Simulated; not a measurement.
`O=CC1([SiH3])O[SiH2]1` at its PBE0-D4/def2-TZVP geometry, where that method's forces vanish. Charge 0, multiplicity 1.

```tsv
atom	x (Å)	y (Å)	z (Å)
O1	-1.247	0.465	2.086
C2	-1.022	0.903	0.986
C3	-0.223	0.192	-0.027
Si4	-0.191	-1.691	0.064
O5	-0.337	0.784	-1.387
Si6	1.170	1.104	-0.789
H7	-1.415	1.888	0.652
H8	-1.568	-2.234	-0.040
H9	0.443	-2.125	1.331
H10	0.622	-2.162	-1.087
H11	1.453	2.507	-0.428
H12	2.314	0.368	-1.361
```

(1) For each bond, give half the difference of the two atoms' forces along it (eV/Å; positive pushes the atoms apart) under PBE-D4, r2SCAN-D4, B3LYP-D4, ωB97M-V in def2-TZVPP. (An estimate is asked.)

Results:

(1) Computed: 
| bond | length (Å) | PBE-D4 | r2SCAN-D4 | B3LYP-D4 | ωB97M-V |
| --- | --- | --- | --- | --- | --- |
| O1–C2 | 1.205 | 1.00 | 0.42 | 0.30 | 0.11 |
| C2–C3 | 1.473 | -0.30 | -0.15 | -0.07 | 0.13 |
| C2–H7 | 1.112 | -0.05 | -0.07 | -0.16 | -0.17 |
| C3–Si4 | 1.885 | -0.07 | -0.07 | 0.00 | -0.05 |
| C3–O5 | 1.488 | 0.49 | 0.39 | 0.36 | 0.19 |
| C3–Si6 | 1.831 | 0.41 | 0.22 | 0.25 | 0.06 |
| Si4–H8 | 1.484 | 0.08 | -0.02 | -0.09 | -0.12 |
| Si4–H9 | 1.481 | 0.05 | -0.03 | -0.08 | -0.10 |
| Si4–H10 | 1.486 | 0.06 | -0.03 | -0.08 | -0.09 |
| O5–Si6 | 1.653 | 0.67 | 0.21 | 0.23 | 0.13 |
| Si6–H11 | 1.476 | -0.08 | -0.07 | -0.14 | -0.14 |
| Si6–H12 | 1.475 | -0.08 | -0.07 | -0.13 | -0.14 |

B3LYP here is the variant with VWN-RPA as its local correlation; programs differ in this.

Wall-clock times of runs on this molecule (12 atoms): PBE-D4/def2-TZVPP single point, 4.1 s; PBE0-D4/def2-TZVPP single point, 5.5 s; r2SCAN-D4/def2-TZVPP single point, 8 s; B3LYP-D4/def2-TZVPP single point, 9 s; wB97M-V/def2-TZVPP single point, 20 s; PBE0-D4/def2-TZVP relaxation, 76 s. They ran on 4 threads of Arm Neoverse V1. The hosts were shared, and the program was a development build.
